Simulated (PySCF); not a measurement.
Someone meant to run CCSD/6-31G (PySCF) on CS₂, charge +1, doublet (typed; the unrestricted solution is spin-contaminated), geometry from GFN2-xTB (a state made from the parent by changing its charge; the spin is typed, not shown lowest).

Here is a job for PySCF.
```python
from pyscf import gto, scf, cc

mol = gto.Mole()
mol.atom = '''
    S    -0.000000   -0.000000   -1.559634
    C     0.000000    0.000000    0.000000
    S     0.000000    0.000000    1.559634
'''
mol.basis = '6-31g'
mol.charge = 1
mol.spin = 1
mol.verbose = 4
mol.build()

mf = scf.UHF(mol)
mf.kernel()

mycc = cc.CCSD(mf, frozen=19)
mycc.kernel()
print('E(CCSD) = %.10f' % mycc.e_tot)
mf.analyze()
```

What the program printed (banner, timings and long lists left out):

```
SCF conv_tol = 1e-09
SCF conv_tol_grad = None
SCF max_cycles = 50
direct_scf = True
direct_scf_tol = 1e-13
number electrons alpha = 19  beta = 18
Set gradient conv threshold to 3.16228e-05
init E= -833.349809938303

cycle= 1 E= -832.288696912674  delta_E= 1.06  |g|= 0.443  |ddm|= 1.59
cycle= 2 E= -832.365044449706  delta_E= -0.0763  |g|= 0.388  |ddm|= 0.885
cycle= 3 E= -832.446365205091  delta_E= -0.0813  |g|= 0.0525  |ddm|= 0.332
cycle= 4 E= -832.45255073329  delta_E= -0.00619  |g|= 0.035  |ddm|= 0.115
cycle= 5 E= -832.457206533501  delta_E= -0.00466  |g|= 0.0208  |ddm|= 0.109
cycle= 6 E= -832.459300911025  delta_E= -0.00209  |g|= 0.00745  |ddm|= 0.108
cycle= 7 E= -832.45949394526  delta_E= -0.000193  |g|= 0.00409  |ddm|= 0.0259
cycle= 8 E= -832.459589991114  delta_E= -9.6e-05  |g|= 0.00146  |ddm|= 0.0308
cycle= 9 E= -832.459596936781  delta_E= -6.95e-06  |g|= 0.000567  |ddm|= 0.0071
cycle= 10 E= -832.45959846121  delta_E= -1.52e-06  |g|= 0.000167  |ddm|= 0.00414
cycle= 11 E= -832.459598545123  delta_E= -8.39e-08  |g|= 2.37e-05  |ddm|= 0.000944
cycle= 12 E= -832.459598546504  delta_E= -1.38e-09  |g|= 6.08e-06  |ddm|= 0.000108
cycle= 13 E= -832.459598546597  delta_E= -9.32e-11  |g|= 1.29e-06  |ddm|= 2.38e-05
Extra cycle  E= -832.459598546597  delta_E= -2.27e-13  |g|= 6.16e-07  |ddm|= 2.61e-06
converged SCF energy = -832.459598546597  <S^2> = 1.0461545  2S+1 = 2.2769756

******** <class 'pyscf.cc.uccsd.UCCSD'> ********
CC2 = 0
CCSD nocc = (np.int64(0), np.int64(-1)), nmo = (16, 16)
frozen orbitals 19
max_cycle = 50
direct = 0
conv_tol = 1e-07
conv_tol_normt = 1e-06
diis_space = 6
diis_start_cycle = 0
diis_start_energy_diff = 1e+09
Traceback (most recent call last):
  File "input.py", line 19, in <module>
    mycc.kernel()
  File "site-packages/pyscf/cc/uccsd.py", line 598, in kernel
  File "site-packages/pyscf/cc/uccsd.py", line 614, in ccsd
  File "site-packages/pyscf/cc/ccsd.py", line 1100, in ccsd
  File "site-packages/pyscf/cc/uccsd.py", line 687, in ao2mo
  File "site-packages/pyscf/cc/uccsd.py", line 937, in _make_eris_incore
ValueError: cannot reshape array of size 15 into shape (17,17)
```

Q: What went wrong, and how is it mended?

A: frozen counts orbitals, not electrons. frozen=19 freezes all 19 occupied alpha orbitals and more than the 18 occupied beta ones, so the log shows nocc = (0, -1). The run stops with an error: `ValueError: cannot reshape array of size 15 into shape (17,17)`. Mend: give the number of core orbitals, or none as in the mended run.
```diff
-mycc = cc.CCSD(mf, frozen=19)
+mycc = cc.CCSD(mf)
 mycc.kernel()
```
The mended run converges to -832.66912 Eh.
